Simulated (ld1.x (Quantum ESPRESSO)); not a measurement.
# Pseudopotential generation for thulium (Tm): PAW, BLYP, scalar-relativistic.

Tm, PAW, made with ld1.x (Quantum ESPRESSO) 7.5 (BLYP, scalar-relativistic). Core [Kr] 4d10 4f12, reference 5s2 5p6 5d1 6s0 6p0 (charge +2). Waves: 5s (bound): rcut 1.90, rcutus 2.15 bohr; 6s (bound, empty): rcut 1.90, rcutus 2.15 bohr; 5p (bound): rcut 2.40, rcutus 2.70 bohr; 6p (bound, empty): rcut 2.40, rcutus 2.70 bohr; 5d (bound): rcut 2.30, rcutus 2.75 bohr; 5d channel at 1.45 Ry: rcut 2.30, rcutus 2.75 bohr. Local part: all-electron potential smoothed inside 1.95 bohr (lloc = -1). Core correction: Bessel-smoothed model core inside 1.25 bohr. Augmentation charge: BESSEL, radius 1.85 bohr.

All-electron outer shells of the reference configuration (BLYP, scalar-relativistic, ld1.x):

| shell | level (eV) | outermost node (bohr) | outermost maximum (bohr) |
| --- | --- | --- | --- |
| 5s | -72.01 | 0.59 | 1.08 |
| 5p | -44.67 | 0.63 | 1.24 |
| 4f | -23.87 | – | 0.49 |
| 6s | -16.25 | 1.45 | 2.87 |
| 5d | -15.15 | 0.71 | 1.78 |
| 6p | -11.36 | 1.74 | 3.55 |

(1) Is the overlap operator S = 1 + Σ q|β⟩⟨β| positive definite (Bessel basis up to 400 Ry)?

## Answers

(1) No: its lowest eigenvalue is -0.559, in the p channel, so the generalised eigenproblem breaks down once the basis is large enough.

Test run stopped at test 1 of 7 (negative rho).

The ghost test of this file was not conclusive. Its overlap operator is not positive definite in a basis up to 400 Ry (lowest eigenvalue p -0.56), so the file is unfit for use: the generalised eigenproblem breaks down once the basis is large enough, and its test numbers describe a broken file.

The run behind this needed 2.2 s of wall time on one thread (processor not recorded).
